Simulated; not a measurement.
Species: [Au(CNH)(CH3)] (charge 0, multiplicity 1).

Give a relaxed geometry from PBE-D3(BJ)/def2-SVP.

One answer among several that fit: the end point of this relaxation (other conformers can exist).
Cartesian coordinates (Å) in one orientation:
```xyz
8

Au     0.052     0.136     0.092
N      0.549     2.951     1.430
C      0.363     1.897     0.930
H      0.708     3.853     1.858
C     -0.273    -1.700    -0.781
H     -0.322    -2.504    -0.016
H      0.543    -1.956    -1.490
H     -1.229    -1.711    -1.346
```
